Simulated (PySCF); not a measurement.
A species of formula C7H8ClN has this rotational fingerprint, computed with PBE0-D3(BJ)/def2-SVP geometry optimisation, gas phase in PySCF 2.14.0:

| Property | Result |
| --- | --- |
| Rotational constants | A = 2486, B = 848.8, C = 665.1 MHz |
| Dipole components | \|μa\| = 0.50 D, \|μb\| = 1.24 D, \|μc\| = 0.46 D |
| Inertial defect | -38.87 u·Å² |
| κ | -0.80 |

**Question.** Which structure is it? (One computed conformer of each.)
A. `[NH2:1][CH2:2][c:3]1[cH:4][cH:5][cH:6][c:7]([Cl:8])[cH:9]1` with H–N1–C2–C3 -58° and 57°, N1–C2–C3–C4 -89°
B. `[CH2:1]=[C:2]([CH3:3])/[CH:4]=[C:5](\[Cl:6])[CH2:7][C:8]#[N:9]` with C1–C2–C4–C5 180°, C4–C5–C7–C8 118°
C. `[CH3:1][NH:2][c:3]1[cH:4][cH:5][c:6]([Cl:7])[cH:8][cH:9]1` with C1–N2–C3–C4 -9°

**Answer.** A. It is NCc1cccc(Cl)c1, an asymmetric top, point group C1. The candidates at the same level (rigid rotor, commonest isotopes):

```csv
SMILES,A (MHz),B (MHz),C (MHz),μa (D),μb (D),μc (D),Δ (u·Å²),point group,rotor
CNc1ccc(Cl)cc1,4781,676.0,594.8,3.80,0.50,0.39,-3.70,near Cs,near-prolate asymmetric top
C=C(C)/C=C(\Cl)CC#N,2447,781.4,644.6,3.26,1.00,2.45,-69.22,C1,asymmetric top
NCc1cccc(Cl)c1,2486,848.8,665.1,0.50,1.24,0.46,-38.87,C1,asymmetric top
```

`C=C(C)/C=C(\Cl)CC#N` has B 8 % too low; `CNc1ccc(Cl)cc1` has A 92 % too high. No structure here is proved a minimum.

Run times: 3 timed runs behind this (PBE0-D3(BJ)/def2-SVP geometry optimisation; inputs of 17 atoms) took 68 s to 3.5 min of wall time each, on one thread of Arm Neoverse V1 or Arm Neoverse V2 (where recorded). Some hosts were shared, so the times are rough.
